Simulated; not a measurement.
Pd V, 42 electrons, occupied as [Kr] 4d6.

Method: Dirac Kohn-Sham, LDA (Slater exchange, VWN5 correlation), spin-unpolarised, spherical densities, finite nucleus; open shells are shared between the two j in proportion to 2j + 1; Fermi nuclear charge, rms radius 4.5318 fm; computed with a radial shooting solver on a logarithmic mesh with Libxc functionals.

Energy parts (eV):
| part | energy |
|---|---|
| total | -137087.955 |
| kinetic | 143153.170 |
| electron-nucleus | -329968.482 |
| Hartree | 53466.191 |
| exchange-correlation | -3738.833 |

Orbitals (lengths in bohr, moments of r in powers of bohr; <r^-3> diverges for s and p1/2; r(max) is where P^2 peaks):
orbital  occ.  eigenvalue (eV)  <r^-3>      <r>   r(max)   <1/r>  small-component weight
1s1/2       2        -24180.71       -  0.03188  0.02068   48.19                2.83e-02
2s1/2       2        -3582.003       -   0.1381   0.1171   11.08                5.90e-03
2p1/2       2        -3328.998       -   0.1172  0.09052   11.06                5.92e-03
2p3/2       4        -3169.856    3248   0.1222  0.09470   10.42                5.69e-03
3s1/2       2        -694.1901       -   0.3797   0.3424   3.857                1.64e-03
3p1/2       2        -594.2284       -   0.3715   0.3286   3.766                1.59e-03
3p3/2       4        -566.4604   575.8   0.3824   0.3385   3.610                1.53e-03
3d3/2       4        -388.7934   87.81   0.3556   0.2802   3.445                1.42e-03
3d5/2       6        -383.2472   82.88   0.3591   0.2830   3.404                1.40e-03
4s1/2       2        -143.0256       -   0.9316   0.8463   1.489                4.25e-04
4p1/2       2        -111.4632       -   0.9934   0.8843   1.376                3.73e-04
4p3/2       4        -106.7035   98.85    1.021   0.9085   1.328                3.56e-04
4d3/2     2.4         -57.8398   10.23    1.245    1.035   1.063                2.41e-04
4d5/2     3.6         -57.2077   9.600    1.256    1.045   1.052                2.37e-04
5s1/2       0         -42.1035       -    2.218    2.047  0.5924                9.60e-05
5p1/2       0         -33.9668       -    2.481    2.280  0.5276                7.98e-05
5p3/2       0         -33.1623   16.89    2.534    2.333  0.5155                7.75e-05
5d3/2       0         -21.5322   1.787    3.303    3.052  0.4011                5.33e-05
5d5/2       0         -21.4211   1.695    3.320    3.071  0.3990                5.29e-05
4f5/2       0         -18.3181  0.2338    2.777    2.356  0.4476                4.63e-05
4f7/2       0         -18.3093  0.2320    2.780    2.359  0.4469                4.61e-05

The highest occupied level is 4d5/2 at -57.208 eV. Summed over all electrons, <r^2> = 22.98 bohr^2, which gives a Langevin (diamagnetic) susceptibility term of -18.2 x 10^-6 cm^3/mol. For comparison, the ionisation energy in NIST's Atomic Spectra Database is 61 eV (theoretical). In exact Kohn-Sham theory the highest level is minus the ionisation energy, but local and semilocal functionals leave it too shallow, through self-interaction and a potential that decays too fast; potentials with the right tail come closer.

Beside tabulated values, note that spin-unpolarised runs miss the spin-polarisation part of the exchange energy of open shells.

The calculation behind this took 0.16 s of wall time on one thread (processor not recorded).
